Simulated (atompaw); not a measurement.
**Logarithmic derivatives: Cm (Z = 96), PAW (atompaw)**

* Element: curium (Cm)
* Generator: atompaw 4.2.0.5
* Type: PAW
* Functional: PBE
* Relativity: scalar-relativistic
* Frozen core: [Xe] 4f14
* Valence charge: 28
* Reference configuration: 5d10 5f7 6s2 6p6 6d1 7s0.5 7p0 (charge +1.5)
* Partial waves: 6s (bound): rc 2.50 bohr; 7s (bound): rc 2.55 bohr; 6p (bound): rc 2.10 bohr; 7p (bound, empty): rc 2.55 bohr; 5d (bound): rc 1.55 bohr; 6d (bound): rc 2.55 bohr; 5f (bound): rc 1.35 bohr; 5f channel at 3.65 Ry: rc 1.35 bohr
* Local potential: bessel scheme, radius 2.55 bohr
* Core correction: smooth core density matched at 1.60 bohr
* Augmentation charge: sinc compensation charge, radius 1.78 bohr; PAW radius 2.55 bohr; waves and projectors: custom polynom2 7 10 vanderbiltortho

The phase is arctan(r·u′/u) with u = r·R(r), unwrapped; energies in Ry, scanned from -12 to 5 Ry. A pole is an energy at which the radial function vanishes at the test radius. The pseudo phase is shifted by a multiple of π to meet the all-electron one at the reference energy, and phase errors are pseudo minus all-electron; the curves can meet again beyond the range given. Levels narrower than the energy grid can be missing from the lists of poles. n/a: not evaluated, since a narrow level or a reset projector energy made the automatic matching unsafe.

Problem. For each channel, where are the poles, and over which energies does the pseudopotential scatter like the atom?

Solution.

```
channel  radius (bohr)  reference energy (Ry)  poles, all-electron  poles, pseudo  unbroken range about the reference energy with phases within 0.05 rad  phase error 1 Ry above the reference energy (rad)
      s           2.56                  -0.94          -4.72, 3.55    -4.72, 2.04                                                             below -0.2                                             -0.086
      p           2.56                  -0.58                -2.14    -2.14, 4.89                                                              below 1.2                                             -0.003
      d           2.56                  -0.81                 0.87           1.92                                                                    n/a                                                n/a
      f           2.56                  -1.24          -1.09, 4.78    -1.09, 4.83                                                              below 1.0                                             +0.012
```

Phases in the p channel:

```
E (Ry)  all-electron  pseudo
-12.00         1.448   1.446
-11.76         1.446   1.445
-11.52         1.444   1.443
-11.28         1.443   1.442
-11.04         1.441   1.440
-10.80         1.439   1.438
-10.56         1.437   1.436
-10.32         1.435   1.434
-10.08         1.433   1.432
 -9.84         1.431   1.430
 -9.60         1.429   1.428
 -9.36         1.427   1.425
 -9.12         1.424   1.423
 -8.88         1.421   1.420
 -8.64         1.419   1.417
 -8.40         1.416   1.414
 -8.16         1.413   1.411
 -7.92         1.409   1.408
 -7.68         1.406   1.404
 -7.44         1.402   1.400
 -7.20         1.397   1.396
 -6.96         1.393   1.391
 -6.72         1.388   1.387
 -6.48         1.383   1.381
 -6.24         1.377   1.375
 -6.00         1.370   1.368
 -5.76         1.362   1.361
 -5.52         1.353   1.352
 -5.28         1.343   1.342
 -5.04         1.332   1.330
 -4.80         1.317   1.316
 -4.56         1.300   1.298
 -4.32         1.277   1.275
 -4.08         1.246   1.244
 -3.84         1.202   1.200
 -3.60         1.129   1.126
 -3.36         0.987   0.984
 -3.12         0.604   0.600
 -2.88        -0.516  -0.517
 -2.64        -1.237  -1.237
 -2.40        -1.463  -1.463
 -2.16        -1.566  -1.566
 -1.92        -1.627  -1.627
 -1.68        -1.670  -1.671
 -1.44        -1.705  -1.705
 -1.20        -1.736  -1.736
 -0.96        -1.765  -1.765
 -0.72        -1.794  -1.794
 -0.48        -1.826  -1.826
 -0.24        -1.861  -1.862
  0.00        -1.904  -1.904
  0.24        -1.956  -1.957
  0.48        -2.023  -2.027
  0.72        -2.115  -2.125
  0.96        -2.249  -2.272
  1.20        -2.453  -2.505
  1.44        -2.769  -2.878
  1.68        -3.203  -3.371
  1.92        -3.636  -3.805
  2.16        -3.951  -4.088
  2.40        -4.154  -4.263
  2.64        -4.287  -4.376
  2.88        -4.377  -4.455
  3.12        -4.442  -4.512
  3.36        -4.492  -4.556
  3.60        -4.530  -4.591
  3.84        -4.561  -4.621
  4.08        -4.587  -4.646
  4.32        -4.609  -4.668
  4.56        -4.628  -4.688
  4.80        -4.644  -4.706
```

Cost: the atompaw run behind this took 14 s of wall time on one thread (processor not recorded).
